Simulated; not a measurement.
Computed with an electronic-structure code on PBE0-D4/def2-TZVP structures; ΔE is electronic, products minus reactants. CCSD(T)/CBS adds triple-zeta CCSD(T) − MP2 to the extrapolated MP2 energy (def2 sets, frozen cores). This one scheme is used for every species. Functionals use def2-TZVPP. B3LYP here is the variant with VWN-RPA as its local correlation; programs differ in this. Each species was taken in one conformer, which may not be the lowest.

`BC(=O)O` + `BS` → `BSB` + `O=CO`  (ligand exchange at a B–C bond)

(1) Is it downhill or uphill in electronic energy at CCSD(T)/CBS, and by how much? (Estimate.)

(2) What do these levels give: BLYP-D4, PBE0-D4, B3LYP-D4, B2PLYP, r2SCAN, PBE0, B3LYP, r2SCAN0, RPA@PBE/def2-TZVPP, CCSD/def2-TZVPP, SCS-MP2/def2-QZVPP, HF/CBS(def2)? (Best estimate.)

Largest T1 diagnostic among the species: 0.019.

Answers

(1) The program gave: Downhill: ΔE = -65.9 kJ/mol.

(2) The program gave: BLYP-D4 -54.0, PBE0-D4 -63.8, B3LYP-D4 -59.3, B2PLYP -62.6, r2SCAN -59.0, PBE0 -63.1, B3LYP -58.0, r2SCAN0 -64.4, RPA@PBE/def2-TZVPP -64.4, CCSD/def2-TZVPP -65.7, SCS-MP2/def2-QZVPP -70.0, HF/CBS(def2) -66.5 kJ/mol.

From BLYP to BHLYP (50 % exact exchange), in def2-TZVPP and without D4, ΔE moves by −10.6 kJ/mol. Leaving LDA and LC-ωPBE aside and taking each functional with its dispersion term where it has one, the values, not all of them listed here, spread over 14.7 kJ/mol, from PBE-QIDH to BLYP-D4.

Wall times of runs on species here (5 to 7 atoms): BLYP-D4/def2-TZVPP single point (4 runs), 0.55 to 1.4 s each; B3LYP-D4/def2-TZVPP single point (4 runs), 0.75 to 2.4 s each; PBE0-D4/def2-TZVP relaxation (4 runs), 4.1 to 20 s each; CCSD(T)/def2-QZVPP single point (2 runs), 12 s to 8 min each. They ran on 2 threads of various AMD EPYC and Arm Neoverse processors. The hosts were shared, and the program was a development build.
